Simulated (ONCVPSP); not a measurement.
**Building the ONCV potential for lanthanum (PBEsol, scalar-relativistic).**

The input file (ONCVPSP 4.0.1):

```
# ATOM AND REFERENCE CONFIGURATION
# atsym  z   nc   nv     iexc    psfile
  La 57.00    8    5  -116133      upf
#
#   n    l    f
    1    0    2.00
    2    0    2.00
    2    1    6.00
    3    0    2.00
    3    1    6.00
    3    2   10.00
    4    0    2.00
    4    1    6.00
    4    2   10.00
    5    0    2.00
    5    1    6.00
    5    2    1.00
    6    0    1.50
#
# PSEUDOPOTENTIAL AND OPTIMIZATION
# lmax
    3
#
#   l,   rc,      ep,       ncon, nbas, qcut
    0    2.20    0.00    4    9    7.20
    1    3.05    0.00    4    7    3.50
    2    1.25    0.00    4    9   10.40
    3    3.10    0.06    5    9    3.90
#
# LOCAL POTENTIAL
# lloc, lpopt,  rc(5),   dvloc0
    4    3    1.00    0.00
#
# VANDERBILT-KLEINMAN-BYLANDER PROJECTORs
# l, nproj, debl
    0    2    0.60
    1    2    3.10
    2    2    3.00
    3    1    2.00
#
# MODEL CORE CHARGE
# icmod, fcfact, rcfact
    3    5.00    1.05
#
# LOG DERIVATIVE ANALYSIS
# epsh1, epsh2, depsh
   -5.00    5.00    0.04
#
# OUTPUT GRID
# rlmax, drl
    6.00    0.01
#
# TEST CONFIGURATIONS
# ncnf
    4
# nvcnf
#   n    l    f
    5
    4    2   10.00
    5    0    2.00
    5    1    6.00
    5    2    1.00
    6    0    2.00
#
    5
    4    2   10.00
    5    0    2.00
    5    1    6.00
    5    2    1.00
    6    0    1.00
#
    5
    4    2   10.00
    5    0    2.00
    5    1    6.00
    5    2    1.00
    6    0    0.00
#
    5
    4    2   10.00
    5    0    2.00
    5    1    5.00
    5    2    1.00
    6    0    2.00
#
```

Command:

```bash
oncvpsp.x < La.dat > La.out
```

The program printed (shortened: citation, most of the input echo, consistency checks and plot data are left out):

```
ONCVPSP  (Optimized Norm-Conservinng Vanderbilt PSeudopotential)
scalar-relativistic version 4.0.1

#   n    l    f        energy (Ha)
    1    0    2.00    -1.4235746E+03
    2    0    2.00    -2.2671694E+02
    2    1    6.00    -2.0323412E+02
    3    0    2.00    -4.8565380E+01
    3    1    6.00    -4.1067886E+01
    3    2   10.00    -3.0290093E+01
    4    0    2.00    -9.8827031E+00
    4    1    6.00    -7.4441284E+00
    4    2   10.00    -3.9163672E+00
    5    0    2.00    -1.5338107E+00
    5    1    6.00    -9.2543569E-01
    5    2    1.00    -2.0996045E-01
    6    0    1.50    -2.1981433E-01

Reference configufation results
  iterations    25
  all-electron total energy (Ha)   -8.48991564D+03

Begin loop to  construct optimized pseudo wave functions
and semi-local pseudopoentials for all angular momenta

Calculating optimized projector #   1

 for l=   0

    Fraction of norm inside rc  0.893652
    Optimizing pswf for qcut=   7.20 a_B^-1,  ecut=  25.95 Ha
    Residual kinetic energy error=  4.65D-09 Ha
 ERROR pspot:  first pseudo wave function has node,          program will stop
 ERROR pspot: try changing psp parameters for this l
```

The run stopped because the optimised pseudo-wave of the first projector has a node, so the radial equation cannot be inverted for a potential.

The run took about 0.22 s on one core of a shared server CPU.
